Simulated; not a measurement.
Tm V, 65 electrons, occupied as [Kr] 4d10 4f11 5s2 5p5 5d1 (not the ground configuration).

Calculated with a radial shooting solver on a logarithmic mesh with Libxc functionals: Dirac Kohn-Sham, PBE, spin-unpolarised, spherical densities, point nucleus; open shells fill j = l - 1/2 first.

Energy parts (hartree):
part                       energy
total                 -13577.7122
kinetic                15039.1599
electron-nucleus      -33525.1531
Hartree                 5193.0867
exchange-correlation    -284.8057

Orbitals (lengths in bohr, moments of r in powers of bohr; r(max) is where P^2 peaks):
| orbital | occ. | eigenvalue (hartree) | r(max) |
|---|---|---|---|
| 1s1/2 | 2 | -2178.386 | 0.01261 |
| 2s1/2 | 2 | -369.0880 | 0.07206 |
| 2p1/2 | 2 | -351.8566 | 0.05403 |
| 2p3/2 | 4 | -315.8357 | 0.06035 |
| 3s1/2 | 2 | -84.65312 | 0.2035 |
| 3p1/2 | 2 | -77.07903 | 0.1912 |
| 3p3/2 | 4 | -69.47446 | 0.2043 |
| 3d3/2 | 4 | -56.56694 | 0.1611 |
| 3d5/2 | 6 | -54.90575 | 0.1648 |
| 4s1/2 | 2 | -18.40890 | 0.4645 |
| 4p1/2 | 2 | -15.36131 | 0.4662 |
| 4p3/2 | 4 | -13.63455 | 0.4940 |
| 4d3/2 | 4 | -8.61948 | 0.4953 |
| 4d5/2 | 6 | -8.30326 | 0.5042 |
| 5s1/2 | 2 | -3.79740 | 1.069 |
| 5p1/2 | 2 | -2.91330 | 1.151 |
| 5p3/2 | 3 | -2.65753 | 1.227 |
| 4f5/2 | 6 | -2.19947 | 0.4861 |
| 4f7/2 | 5 | -2.14967 | 0.4910 |
| 5d3/2 | 1 | -1.47135 | 1.536 |
| 5d5/2 | 0 | -1.44349 | 1.566 |
| 6s1/2 | 0 | -1.27648 | 2.500 |
| 6p1/2 | 0 | -1.04165 | 2.821 |
| 6p3/2 | 0 | -0.99021 | 2.968 |
| 5f5/2 | 0 | -0.62141 | 3.092 |
| 5f7/2 | 0 | -0.61969 | 3.107 |

The highest occupied level is 5d3/2 at -40.038 eV. The density falls to 0.001 e/bohr^3 at r = 3.16 bohr.

The calculation behind this took 0.22 s of wall time on one thread (processor not recorded).
